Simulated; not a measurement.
Reactions of `NB(N)F`.

Computed with an electronic-structure code on PBE0-D4/def2-TZVP structures; ΔE is electronic, products minus reactants. CCSD(T)/CBS adds triple-zeta CCSD(T) − MP2 to the extrapolated MP2 energy (def2 sets, frozen cores). This one scheme is used for every species. DFT in def2-TZVPP. def2 core potentials past Kr. For Br, Ge, Se, Sn, Ta, Te, W outer-core shells are correlated without core-valence functions, which leaves a few kJ/mol of doubt a bond. Scalar relativity is left out up to krypton. One conformer a species, not always the lowest.

```json
{"reaction": "`NB(N)F` + `[O]=[W]([OH])([F])([Cl])[Cl]` → `NB(N)O` + `[O]=[W]([F])([F])([Cl])[Cl]`", "ωB97X-V (kJ/mol)": "7", "CCSD(T)/CBS(def2) (kJ/mol)": "11"}
{"reaction": "`NB(N)F` + `[F][Zn][CH2][SeH]` → `NB(F)[SeH]` + `N[CH2][Zn][F]`", "ωB97X-V (kJ/mol)": "86", "CCSD(T)/CBS(def2) (kJ/mol)": "90"}
{"reaction": "`NB(N)F` + `CC` → `CCB(N)N` + H–F", "ωB97X-V (kJ/mol)": "147", "CCSD(T)/CBS(def2) (kJ/mol)": "138"}
{"reaction": "`NB(N)F` + `O=C[CH2][GeH3]` → `NB(F)[CH2][GeH3]` + `NC=O`", "ωB97X-V (kJ/mol)": "22", "CCSD(T)/CBS(def2) (kJ/mol)": "30"}
{"reaction": "`NB(N)F` + `[NH2][Ta]([F])(=[S])[Cl]` → `NB(F)Cl` + `[NH2][Ta]([NH2])([F])=[S]`", "ωB97X-V (kJ/mol)": "73", "CCSD(T)/CBS(def2) (kJ/mol)": "76"}
{"reaction": "`NB(N)F` + `N=C(F)O[SiH3]` → `NB(N)O[SiH3]` + `N=C(F)F`", "ωB97X-V (kJ/mol)": "37", "CCSD(T)/CBS(def2) (kJ/mol)": "39"}
{"reaction": "`NB(N)F` + H₂Te → `NB(F)[TeH]` + NH₃", "ωB97X-V (kJ/mol)": "53", "CCSD(T)/CBS(def2) (kJ/mol)": "46"}
{"reaction": "`NB(N)F` + `CC(C)[O][Sn][F]` → `CC(C)OB(N)N` + `[F][Sn][F]`", "ωB97X-V (kJ/mol)": "-4", "CCSD(T)/CBS(def2) (kJ/mol)": "1"}
{"reaction": "`NB(N)F` + `C[SiH](O)Br` → `NBF` + `NC[SiH](O)Br`", "ωB97X-V (kJ/mol)": "176", "CCSD(T)/CBS(def2) (kJ/mol)": "180"}
{"reaction": "`NB(N)F` + `CCB(F)S` → `CCB(N)N` + `FB(F)S`", "ωB97X-V (kJ/mol)": "8", "CCSD(T)/CBS(def2) (kJ/mol)": "7"}
```

Largest T1 diagnostic: 0.021, for `[O]=[W]([OH])([F])([Cl])[Cl]`.

Wall times of runs on species here (2 to 18 atoms): PBE0-D4/def2-TZVPP single point (30 runs), 0.15 to 10 s each on 2 to 4 threads, plus one NVIDIA H100 GPU for 2 of the runs; PBE0-D4/def2-TZVP vibrational analysis (24 runs), 1.2 s to 3.4 min each on 2 to 4 threads. They ran on various AMD EPYC, Arm Neoverse and Intel Xeon processors (where recorded). Some hosts and some GPUs were shared with other jobs. The program was a development build.
